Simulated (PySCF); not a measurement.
Isomers of C5H10SSi.

All values: PBE0/def2-SVPD (PySCF) at GFN2-xTB geometries, gas phase, one conformer each. Core orbitals are frozen in the response; Δα² is half the sum of the squared differences of the principal polarisabilities.

(1) Rank by HOMO–LUMO gap, lowest first.
A. `[CH2:1]1[CH2:2][C@@H:3]([SiH:4]2[CH2:5][CH2:6]2)[S:7]1` with C2–C3–Si4–C5 -45°, S7–C1–C2–C3 -18°, C1–C2–C3–Si4 -95°, C3–Si4–C5–C6 106°, C2–C3–S7–C1 -15°
B. `[CH3:1][C:2]1=[CH:3][CH2:4][CH2:5][SiH2:6][S:7]1` with C2–C3–C4–C5 63°, C3–C4–C5–Si6 -64°, C4–C5–Si6–S7 17°, C5–Si6–S7–C2 29°
C. `[CH3:1][CH2:2][C:3](=[C:4]=[S:5])[SiH2:6][CH3:7]` with C1–C2–C3–C4 -4°, C2–C3–Si6–C7 179°
D. `[CH3:1][SiH2:2]/[CH:3]=[CH:4]/[C:5]([CH3:6])=[S:7]` with C1–Si2–C3–C4 -118°, C3–C4–C5–C6 -2°
E. `[SH:1][C@:2]12[CH2:3][SiH2:4][C@H:5]([CH2:6]1)[CH2:7]2` with H–S1–C2–C3 -63°
F. `[CH3:1][CH:2]([CH3:3])[C:4]1=[CH:5][SiH2:6][S:7]1` with C1–C2–C4–C5 7°

(2) Rank by polarisability anisotropy Δα, highest first.
A. `[CH2:1]1[CH2:2][C@@H:3]([SiH:4]2[CH2:5][CH2:6]2)[S:7]1` with C2–C3–Si4–C5 -45°, S7–C1–C2–C3 -18°, C1–C2–C3–Si4 -95°, C3–Si4–C5–C6 106°, C2–C3–S7–C1 -15°
B. `[CH:1]#[C:2][Si:3]([CH3:4])([CH3:5])[S:6][CH3:7]` with C2–Si3–S6–C7 -55°
C. `[CH2:1]=[CH:2][Si@@H:3]1[CH2:4][CH2:5][S:6][CH2:7]1` with C1–C2–Si3–C4 -117°, C2–Si3–C4–C5 -138°, Si3–C4–C5–S6 45°, C4–C5–S6–C7 -49°, C5–S6–C7–Si3 31°
D. `[CH3:1][CH:2]([CH3:3])[C:4]1=[CH:5][SiH2:6][S:7]1` with C1–C2–C4–C5 7°
E. `[CH3:1][SiH2:2]/[CH:3]=[CH:4]\[C:5]([CH3:6])=[S:7]` with C1–Si2–C3–C4 -81°, C3–C4–C5–C6 -170°
F. `[CH3:1][CH2:2][C:3](=[C:4]=[S:5])[SiH2:6][CH3:7]` with C1–C2–C3–C4 -4°, C2–C3–Si6–C7 179°

(3) Rank by dipole moment, highest first.
A. `[CH2:1]1[CH2:2][C@@H:3]([SiH:4]2[CH2:5][CH2:6]2)[S:7]1` with C2–C3–Si4–C5 -45°, S7–C1–C2–C3 -18°, C1–C2–C3–Si4 -95°, C3–Si4–C5–C6 106°, C2–C3–S7–C1 -15°
B. `[CH3:1][C:2](=[S:3])[C@@H:4]1[CH2:5][CH2:6][SiH2:7]1` with C1–C2–C4–C5 -162°, C2–C4–C5–C6 -126°, C4–C5–C6–Si7 10°, C5–C6–Si7–C4 -8°, C2–C4–Si7–C6 129°
C. `[CH3:1][SiH2:2]/[CH:3]=[CH:4]\[C:5]([CH3:6])=[S:7]` with C1–Si2–C3–C4 -81°, C3–C4–C5–C6 -170°
D. `[CH2:1]=[CH:2][Si@@H:3]1[CH2:4][CH2:5][S:6][CH2:7]1` with C1–C2–Si3–C4 -117°, C2–Si3–C4–C5 -138°, Si3–C4–C5–S6 45°, C4–C5–S6–C7 -49°, C5–S6–C7–Si3 31°
E. `[CH2:1]=[CH:2][SiH2:3]/[CH:4]=[CH:5]/[S:6][CH3:7]` with C1–C2–Si3–C4 51°, C2–Si3–C4–C5 12°, C4–C5–S6–C7 -1°

Results:

(1) D (3.62 eV), C (4.31 eV), F (5.73 eV), A (5.92 eV), B (6.48 eV), E (6.85 eV).

(2) F (8.23 Å³), E (7.19 Å³), C (6.41 Å³), D (5.71 Å³), A (4.57 Å³), B (2.72 Å³).

(3) B (3.49 D), C (2.50 D), D (1.93 D), A (1.77 D), E (0.82 D).

All values together:

| SMILES | μ (D) | HOMO (eV) | LUMO (eV) | α (Å³) | Δα (Å³) |
| --- | --- | --- | --- | --- | --- |
| CC(C)C1=C[SiH2]S1 | 1.70 | -6.20 | -0.47 | 15.45 | 5.71 |
| S[C@]12C[SiH2][C@H](C1)C2 | 1.63 | -6.66 | 0.19 | 14.97 | 4.66 |
| CC1=CCC[SiH2]S1 | 1.94 | -6.40 | 0.08 | 15.30 | 4.70 |
| C1C[C@@H]([SiH]2CC2)S1 | 1.77 | -6.20 | -0.29 | 15.18 | 4.57 |
| C=C[Si@@H]1CCSC1 | 1.93 | -6.18 | -0.52 | 15.54 | 6.41 |
| C=C[SiH2]/C=C/SC | 0.82 | -6.34 | -0.63 | 16.55 | 7.33 |
| C=C[SiH2]/C=C\SC | 2.00 | -6.26 | -0.49 | 16.83 | 11.77 |
| CC(=S)[C@@H]1CC[SiH2]1 | 3.49 | -6.06 | -1.66 | 15.90 | 4.60 |
| C[SiH2]/C=C\C(C)=S | 2.50 | -6.45 | -2.77 | 16.46 | 7.19 |
| C#C[Si](C)(C)SC | 1.62 | -6.64 | -0.19 | 15.65 | 2.72 |
| CCC(=C=S)[SiH2]C | 1.63 | -6.26 | -1.95 | 16.49 | 8.23 |
| C[SiH2]/C=C/C(C)=S | 3.54 | -6.39 | -2.77 | 17.94 | 12.87 |

Conformers: `[CH3:1][CH:2]([CH3:3])[C:4]1=[CH:5][SiH2:6][S:7]1` with C1–C2–C4–C5 7°; `[SH:1][C@:2]12[CH2:3][SiH2:4][C@H:5]([CH2:6]1)[CH2:7]2` with H–S1–C2–C3 -63°; `[CH3:1][C:2]1=[CH:3][CH2:4][CH2:5][SiH2:6][S:7]1` with C2–C3–C4–C5 63°, C3–C4–C5–Si6 -64°, C4–C5–Si6–S7 17°, C5–Si6–S7–C2 29°; `[CH2:1]1[CH2:2][C@@H:3]([SiH:4]2[CH2:5][CH2:6]2)[S:7]1` with C2–C3–Si4–C5 -45°, S7–C1–C2–C3 -18°, C1–C2–C3–Si4 -95°, C3–Si4–C5–C6 106°, C2–C3–S7–C1 -15°; `[CH2:1]=[CH:2][Si@@H:3]1[CH2:4][CH2:5][S:6][CH2:7]1` with C1–C2–Si3–C4 -117°, C2–Si3–C4–C5 -138°, Si3–C4–C5–S6 45°, C4–C5–S6–C7 -49°, C5–S6–C7–Si3 31°; `[CH2:1]=[CH:2][SiH2:3]/[CH:4]=[CH:5]/[S:6][CH3:7]` with C1–C2–Si3–C4 51°, C2–Si3–C4–C5 12°, C4–C5–S6–C7 -1°; `[CH2:1]=[CH:2][SiH2:3]/[CH:4]=[CH:5]\[S:6][CH3:7]` with C1–C2–Si3–C4 131°, C2–Si3–C4–C5 178°, C4–C5–S6–C7 180°; `[CH3:1][C:2](=[S:3])[C@@H:4]1[CH2:5][CH2:6][SiH2:7]1` with C1–C2–C4–C5 -162°, C2–C4–C5–C6 -126°, C4–C5–C6–Si7 10°, C5–C6–Si7–C4 -8°, C2–C4–Si7–C6 129°; `[CH3:1][SiH2:2]/[CH:3]=[CH:4]\[C:5]([CH3:6])=[S:7]` with C1–Si2–C3–C4 -81°, C3–C4–C5–C6 -170°; `[CH:1]#[C:2][Si:3]([CH3:4])([CH3:5])[S:6][CH3:7]` with C2–Si3–S6–C7 -55°; `[CH3:1][CH2:2][C:3](=[C:4]=[S:5])[SiH2:6][CH3:7]` with C1–C2–C3–C4 -4°, C2–C3–Si6–C7 179°; `[CH3:1][SiH2:2]/[CH:3]=[CH:4]/[C:5]([CH3:6])=[S:7]` with C1–Si2–C3–C4 -118°, C3–C4–C5–C6 -2°.

Time and hardware: 12 timed runs behind this (TDDFT PBE0/def2-SVPD; inputs of 17 atoms) took 79 to 98 s of wall time each (median 86 s), on one thread of Arm Neoverse N1. The hosts were shared, so the times are rough.
